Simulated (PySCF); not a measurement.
Isomers of C6H11N3OSi.

All values: PBE0/pcSseg-1 (PySCF) at GFN2-xTB geometries, gas phase, one conformer each.

(1) Rank by the highest IAO charge on any atom, lowest value first.
A. `[CH3:1][c:2]1[n:3][n:4][c:5]([CH:6]=[O:7])[n:8]1[SiH:9]([CH3:10])[CH3:11]` with N4–C5–C6–O7 180°, C5–N8–Si9–C10 -67°
B. `[CH3:1][CH2:2][CH2:3][n:4]1[n:5][c:6]([SiH3:7])[c:8]([CH:9]=[O:10])[n:11]1` with C1–C2–C3–N4 -67°, C2–C3–N4–N5 103°, C6–C8–C9–O10 0°
C. `[CH3:1][C:2](=[O:3])[c:4]1[cH:5][n:6][n:7]([SiH:8]([CH3:9])[CH3:10])[n:11]1` with C1–C2–C4–C5 180°, N6–N7–Si8–C9 -60°

(2) Rank by the highest Hirshfeld charge on any atom, lowest value first.
A. `[CH3:1][C:2](=[O:3])[c:4]1[cH:5][n:6][n:7]([SiH:8]([CH3:9])[CH3:10])[n:11]1` with C1–C2–C4–C5 180°, N6–N7–Si8–C9 -60°
B. `[CH3:1][CH2:2][CH2:3][n:4]1[n:5][c:6]([SiH3:7])[c:8]([CH:9]=[O:10])[n:11]1` with C1–C2–C3–N4 -67°, C2–C3–N4–N5 103°, C6–C8–C9–O10 0°
C. `[CH3:1][C:2](=[O:3])[c:4]1[cH:5][n:6][n:7][n:8]1[SiH:9]([CH3:10])[CH3:11]` with C1–C2–C4–C5 -1°, N7–N8–Si9–C10 6°

Answers

(1) B (+0.622 e), A (+1.025 e), C (+1.054 e).

(2) B (+0.300 e), C (+0.415 e), A (+0.436 e).

All values together:

| SMILES | μ (D) | HOMO (eV) | LUMO (eV) | lowest IAO charge (e) | highest IAO charge (e) | lowest Hirshfeld charge (e) | highest Hirshfeld charge (e) |
| --- | --- | --- | --- | --- | --- | --- | --- |
| CCCn1nc([SiH3])c(C=O)n1 | 3.80 | -7.83 | -1.86 | -0.422 (C) | +0.622 (Si) | -0.195 (O) | +0.300 (Si) |
| Cc1nnc(C=O)n1[SiH](C)C | 3.86 | -7.58 | -2.15 | -0.720 (C) | +1.025 (Si) | -0.215 (C) | +0.421 (Si) |
| CC(=O)c1cn([SiH](C)C)nn1 | 4.47 | -7.30 | -1.18 | -0.727 (C) | +1.046 (Si) | -0.251 (O) | +0.442 (Si) |
| Cc1nn([SiH](C)C)nc1C=O | 4.05 | -7.53 | -1.55 | -0.729 (C) | +1.054 (Si) | -0.227 (O) | +0.436 (Si) |
| CC(=O)c1cnn([SiH](C)C)n1 | 4.25 | -7.44 | -1.39 | -0.729 (C) | +1.054 (Si) | -0.241 (O) | +0.436 (Si) |
| CC(=O)c1cnnn1[SiH](C)C | 2.97 | -7.80 | -2.02 | -0.728 (C) | +1.041 (Si) | -0.223 (C) | +0.415 (Si) |

Conformers: `[CH3:1][CH2:2][CH2:3][n:4]1[n:5][c:6]([SiH3:7])[c:8]([CH:9]=[O:10])[n:11]1` with C1–C2–C3–N4 -67°, C2–C3–N4–N5 103°, C6–C8–C9–O10 0°; `[CH3:1][c:2]1[n:3][n:4][c:5]([CH:6]=[O:7])[n:8]1[SiH:9]([CH3:10])[CH3:11]` with N4–C5–C6–O7 180°, C5–N8–Si9–C10 -67°; `[CH3:1][C:2](=[O:3])[c:4]1[cH:5][n:6]([SiH:7]([CH3:8])[CH3:9])[n:10][n:11]1` with C1–C2–C4–C5 180°, C5–N6–Si7–C8 120°; `[CH3:1][c:2]1[n:3][n:4]([SiH:5]([CH3:6])[CH3:7])[n:8][c:9]1[CH:10]=[O:11]` with N3–N4–Si5–C6 60°, N8–C9–C10–O11 180°; `[CH3:1][C:2](=[O:3])[c:4]1[cH:5][n:6][n:7]([SiH:8]([CH3:9])[CH3:10])[n:11]1` with C1–C2–C4–C5 180°, N6–N7–Si8–C9 -60°; `[CH3:1][C:2](=[O:3])[c:4]1[cH:5][n:6][n:7][n:8]1[SiH:9]([CH3:10])[CH3:11]` with C1–C2–C4–C5 -1°, N7–N8–Si9–C10 6°.

Run times: 6 timed runs behind this (PBE0/pcSseg-1 NMR shielding; inputs of 22 atoms) took 50 s to 3.1 min of wall time each (median 66 s), on one thread of Arm Neoverse V2 (where recorded). Some hosts were shared, so the times are rough.
